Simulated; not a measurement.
The gradient vanishes at this geometry of Ge2H6Si2.

```xyz
10

Si     0.3113    -0.2701     1.8170
Si     0.0951     1.0218    -0.3465
Ge     1.7122    -0.8378     0.0177
Ge    -1.7513    -0.2932     0.6937
H      0.3270     2.4967    -0.3380
H      3.1769    -0.3711     0.2028
H      1.5969    -1.7594    -1.2285
H     -0.2522     0.5682    -1.7360
H     -2.3783    -1.1321    -0.4548
H     -2.8373     0.5770     1.3726
```
Charge 0, spin multiplicity 1.

Task: A frequency calculation with PBE/def2-TZVP, restricted as run follows. What does it show?

Result: Minimum. Vibrational wavenumbers (cm⁻¹): 92, 148, 176, 283, 347, 356, 366, 395, 410, 433, 451, 455 (the lowest ones). Another start of this set ends 11.4 kcal/mol lower at this level (bonds 1 Ge–Ge, 2 Ge–H, 4 Ge–Si, 4 H–Si; Cs).
